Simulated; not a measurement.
Starting geometry of a relaxation: [BH2]+, multiplicity 3.

```xyz
3

B     -0.0038    -0.0103    -0.0256
H     -1.1739    -0.0284     0.0263
H      1.1777     0.0387    -0.0007
```
Charge +1, spin multiplicity 3.

The numbers are results of r2SCANh/def2-TZVP, unrestricted, not measurements.

After 10 energy evaluations the energy has fallen by 245.6 kJ/mol and the intended bonds are there, in a shape that is bent, 66°, with the ligands H···H only 1.41 Å apart. The end point (C2v): minimum.

Final distances B1–H2 1.289 Å, B1–H3 1.289 Å; angles at B1 66°.

At this level the state lies 349.5 kJ/mol above the end found at multiplicity 1. At the end point <S²> = 2.00. Bonds are judged by distance (1.2 times the sum of covalent radii, 1.32 for bridging hydrogen, 1.5 where pieces are held stiffly; atoms across a flat four-ring of two O, N, S or halogen bridges, and doubly bridged s-block atoms, are not joined).
